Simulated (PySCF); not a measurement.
Delta-SCF ions had no search for a lower state. Excitations are Tamm–Dancoff values on a coarser integration grid. The basis has no diffuse functions, so Rydberg states are missing or too high.

## C₃H₈Si, SMILES `CCC=[SiH2]` (C–C–C–Si torsion 119°) (charge 0, multiplicity 1)

The numbers are results of PBE0-D3(BJ)/def2-TZVP in PySCF 2.14.0, not measurements.

```yaml
HOMO: -6.19 eV
dipole_moment: 0.050 e·Å
HOMO–LUMO gap: 5.13 eV
LUMO: -1.05 eV
S1 excitation (TDA): 5.26 eV
S1 oscillator strength: 0.466
brightest of the four lowest singlets (TDA): 5.26 eV
T1 excitation (TDA): 2.43 eV
S1–T1 gap (TDA): 2.83 eV
vertical ionisation energy (Delta-SCF): 8.11 eV
total_energy: -408.3500 Ha
cost: roughly 2.7 core-minutes
```

```xyz
12

C     -1.5657     0.5046     0.5435
C     -0.5937    -0.5715     0.0704
C      0.5495    -0.0106    -0.7142
Si     2.2097    -0.0981    -0.3280
H     -1.0636     1.2130     1.2061
H     -2.4082     0.0647     1.0833
H     -1.9652     1.0688    -0.3031
H     -1.1405    -1.2912    -0.5525
H     -0.2250    -1.1361     0.9328
H      0.2777     0.5339    -1.6177
H      2.7035    -0.8059     0.8740
H      3.2498     0.5101    -1.1838
```
Charge 0, spin multiplicity 1.
